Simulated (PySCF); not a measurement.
All values below come from PySCF 2.14.0 with M06-2X/def2-TZVP // B3LYP-D3(BJ)/def2-TZVP. All species are isolated molecules in the gas phase. Excitations are Tamm–Dancoff values on a coarser integration grid. The basis has no diffuse functions, so Rydberg states are missing or too high.

Reference species (SMILES): `O=CC#N` (neutral, multiplicity 1).

- S1 excitation (TDA): 3.71 eV
- HOMO: -10.97 eV

Changed species: `[C-]#[N+]C=O` (X = isocyano; the reference has X = cyano).

What does the change do to the S1 excitation (TDA) and HOMO?

the S1 excitation (TDA) goes up by 0.72 eV, to 4.43 eV; the HOMO increases by 0.17 eV, to -10.80 eV.
